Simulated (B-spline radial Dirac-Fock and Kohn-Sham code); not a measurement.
## Electron momentum distribution of Fm: Compton profiles

System: the free fermium atom, [Rn] 5f12 6d2 (not the ground configuration).

Model: the impulse approximation on relativistic Hartree-Fock (Dirac-Fock) wave functions, averaged over the configuration. Program: a radial finite-basis atomic code. pz is in atomic units of momentum; subshell profiles are per electron, for a selection of subshells; open shells are spread over both j values by their weights.

```
 pz   J total   J 2s1/2   J 2p3/2   J 6p3/2   J 6d5/2
0.5     10.36    0.0234    0.0138     0.381     0.433
0.6     9.914    0.0234    0.0138     0.360     0.310
0.8     9.091    0.0234    0.0138     0.299     0.157
  1     8.347    0.0234    0.0138     0.226    0.0806
1.2     7.692    0.0234    0.0138     0.157    0.0423
1.4     7.139    0.0233    0.0138     0.101    0.0225
1.6     6.686    0.0233    0.0138    0.0621    0.0120
1.8     6.312    0.0233    0.0138    0.0379   0.00651
  2     5.991    0.0232    0.0138    0.0247   0.00369
2.5     5.285    0.0231    0.0138    0.0161   0.00157
  3     4.603    0.0229    0.0138    0.0157   0.00143
  4     3.388    0.0226    0.0138   0.00939   0.00114
  5     2.590    0.0221    0.0138   0.00346  0.000566
  7     1.846    0.0209    0.0138   0.00162  0.000118
 10     1.212    0.0186    0.0136  0.000737  9.05e-05
 15    0.6156    0.0141    0.0129  0.000177  1.79e-05
 20    0.3554   0.00967    0.0116  0.000119  7.79e-06
 30    0.1459   0.00363   0.00791  1.53e-05  4.95e-06
 40   0.07154   0.00123   0.00462  1.22e-05  1.60e-06
 60   0.02394  0.000545   0.00131  5.12e-06    < 1e-6
100  0.005964  0.000387  0.000121    < 1e-6    < 1e-6
```

Q: What is the peak value J(0), and which subshell contributes most to it?

A: J(0) = 11.58. The 6p3/2 subshell gives the largest part, 14 %.

Mean momentum ⟨p⟩ by subshell (a.u.): 1s1/2 132, 2s1/2 46.8, 2p1/2 60.3, 2p3/2 45.6, 3s1/2 22.8, 3p1/2 27.1, 3p3/2 22.7, 3d3/2 27.3, 3d5/2 26.0, 4s1/2 12.3, 4p1/2 13.8, 4p3/2 12.1, 4d3/2 13.6, 4d5/2 13.1, 4f5/2 14.5, 4f7/2 14.3, 5s1/2 6.33, 5p1/2 6.83, 5p3/2 5.97, 5d3/2 6.14, 5d5/2 5.89, 5f5/2 4.80, 5f7/2 4.63, 6s1/2 2.60, 6p1/2 2.64, 6p3/2 2.09, 6d3/2 0.898, 6d5/2 0.842.

Values without a named source are computed, but for edge energies of neutral atoms, which are taken from tables.
